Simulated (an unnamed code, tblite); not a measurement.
Removing and adding an electron: C18H28N⁺, a doped nanocrystal cut from the lattice of diamond (N on an inner site). The state is a singlet with charge 1. Geometry: PBE-D4/def2-SVP. The unnamed code, gas phase; energy differences of separate SCF runs; the oxidised species was run as a doublet alone; the reduced species was run as a doublet alone.

```
atom   x (Å)   y (Å)   z (Å)
  C1  -0.646   0.920  -1.076
  C2  -1.897  -2.326   0.062
  C3   0.247   2.989   0.046
  C4  -0.982  -0.262   1.175
  C5   1.597   1.843  -1.749
  C6   0.348  -1.394  -0.594
  C7   1.278   0.736   0.489
  C8   0.057  -2.506   1.646
  C9  -1.019   2.277  -0.463
 C10   0.324   1.137  -2.246
 C11   1.223   3.204  -1.128
 C12  -2.253  -0.958   0.667
 C13  -0.922  -2.092  -1.104
 N14  -0.001   0.000  -0.001
 C15  -1.219  -3.203   1.134
 C16   0.909   2.093   1.106
 C17  -0.313  -1.137   2.244
 C18   2.250   0.952  -0.679
 C19   1.021  -2.273   0.470
 H20  -1.552   0.397  -1.424
 H21  -2.816  -2.822  -0.311
 H22  -0.028   3.964   0.497
 H23  -1.232   0.726   1.594
 H24   2.299   1.990  -2.595
 H25   1.041  -1.209  -1.429
 H26   1.735   0.084   1.250
 H27   0.550  -3.131   2.417
 H28  -1.504   2.869  -1.265
 H29  -1.780   2.177   0.336
 H30  -0.207   1.766  -2.990
 H31   0.561   0.191  -2.771
 H32   0.759   3.859  -1.895
 H33   2.136   3.726  -0.774
 H34  -2.812  -0.327  -0.052
 H35  -2.924  -1.079   1.542
 H36  -1.401  -1.530  -1.930
 H37  -0.601  -3.057  -1.546
 H38  -1.919  -3.385   1.977
 H39  -0.967  -4.197   0.710
 H40   0.269   1.980   2.004
 H41   1.853   2.548   1.467
 H42  -1.046  -1.256   3.067
 H43   0.566  -0.638   2.698
 H44   2.605  -0.006  -1.107
 H45   3.152   1.443  -0.259
 H46   1.275  -3.234  -0.022
 H47   1.986  -1.848   0.810
```

The xTB rows come from tblite. B3LYP takes the VWN-RPA correlation. Single mean-field runs in def2-TZVP are fitted with def2-universal-jkfit. HOMO above LUMO, or a gap near zero within one spin, warns that the state may not be the lowest or that an electron is smeared out.

```tsv
level	−HOMO (eV)	vertical IE (eV)	−LUMO (eV)	vertical EA (eV)	HOMO–LUMO gap (eV)	IE − EA (eV)	remarks
GFN1-xTB	15.85	17.77	7.27	5.30	8.58	12.48	–
GFN2-xTB	14.59	16.44	7.20	4.71	7.39	11.73	–
PBE-D4/def2-TZVP	10.32	12.36	3.74	2.27	6.58	10.09	gap within one spin near zero (+2 doublet)
B3LYP-D4/def2-TZVP	11.44	13.04	3.20	2.11	8.24	10.94	–
PBE0-D4/def2-TZVP	11.59	13.03	2.91	1.88	8.68	11.16	–
```

Relaxing the oxidised species (PBE-D4/def2-SVP) changes its energy by -0.13 eV at PBE-D4/def2-TZVP, so the adiabatic ionisation energy to this nearest minimum is 12.24 eV. At PBE0-D4/def2-TZVP it is 12.91 eV.     Raw xTB energy differences between charge states are shifted by several eV; the methods need an empirical correction for them.

Wall-clock times with 47 atoms in the input: PBE-D4/def2-TZVP single point in the unnamed code (4 runs), 6.5 to 8.5 s each on one NVIDIA H100 GPU, with 2 threads; B3LYP-D4/def2-TZVP single point in the unnamed code (3 runs), 7 to 9 s each on one NVIDIA H100 GPU, with 2 threads; PBE0-D4/def2-TZVP single point in the unnamed code (3 runs), 6.5 to 10 s each on one NVIDIA H100 GPU, with 2 threads. They ran on 2 threads of AMD EPYC 7R13, plus one NVIDIA H100 GPU. Each time covers all that its run computed. The hosts and some GPUs were shared, and the unnamed code was a development build.
